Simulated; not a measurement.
One change: `C#[C][Zr]([F])([Cl])[Cl]` becomes `C#[C][Zr]([OH])([F])[Cl]`.

PBE0-D4/def2-TZVP geometries, multiplicity 1. Each molecule was computed in one conformer, which needn't be the lowest.

Elements past krypton have def2 core potentials.

```json
{"property": "LUMO energy (B3LYP/def2-TZVPP) / eV", "`C#[C][Zr]([F])([Cl])[Cl]`": "-2.87"}
{"property": "HOMO–LUMO gap (B3LYP/def2-TZVPP) / eV", "`C#[C][Zr]([F])([Cl])[Cl]`": "5.62"}
{"property": "HOMO energy (PBE/def2-TZVPP) / eV", "`C#[C][Zr]([F])([Cl])[Cl]`": "-7.55"}
{"property": "zero-point energy (PBE0-D4/def2-TZVP) / kJ/mol", "`C#[C][Zr]([F])([Cl])[Cl]`": "59.5"}
{"property": "HOMO energy (B3LYP/def2-TZVPP) / eV", "`C#[C][Zr]([F])([Cl])[Cl]`": "-8.50"}
{"property": "HOMO–LUMO gap (PBE0/def2-TZVPP) / eV", "`C#[C][Zr]([F])([Cl])[Cl]`": "6.07"}
```

Task: Give the same properties after the change, and the shifts. (Best estimate.)

Result: the program gave:
| property | `C#[C][Zr]([OH])([F])[Cl]` | shift |
| --- | --- | --- |
| LUMO energy (B3LYP/def2-TZVPP) / eV | -2.21 | 0.66 |
| HOMO–LUMO gap (B3LYP/def2-TZVPP) / eV | 5.89 | 0.27 |
| HOMO energy (PBE/def2-TZVPP) / eV | -7.14 | 0.41 |
| zero-point energy (PBE0-D4/def2-TZVP) / kJ/mol | 88.5 | 29.0 |
| HOMO energy (B3LYP/def2-TZVPP) / eV | -8.10 | 0.40 |
| HOMO–LUMO gap (PBE0/def2-TZVPP) / eV | 6.36 | 0.29 |

With PBE0 the HOMO rises by 0.40 eV and the LUMO rises by 0.69 eV, so the gap widens by about 0.29 eV. PBE moves the HOMO by 0.41 eV and ωB97M-V by 0.38 eV. The zero-point energy changes by 29.0 kJ/mol with +3 modes.

B3LYP here is the variant with VWN-RPA as its local correlation; programs differ in this.

Positive LUMOs are unbound, so they and the gaps depend on the basis.

Wall times of runs on species here (7 to 8 atoms): PBE0-D4/def2-TZVPP single point (2 runs), 4 to 4.4 s each; B97M-V/def2-TZVPP single point (2 runs), 12 s each; wB97M-V/def2-TZVPP single point (2 runs), 16 s each; PBE0-D4/def2-TZVP relaxation (2 runs), 38 to 69 s each; PBE0-D4/def2-TZVP vibrational analysis (2 runs), 2.3 to 2.4 min each. They ran on 4 threads of Arm Neoverse V1. The hosts were shared with other jobs. The program was a development build.
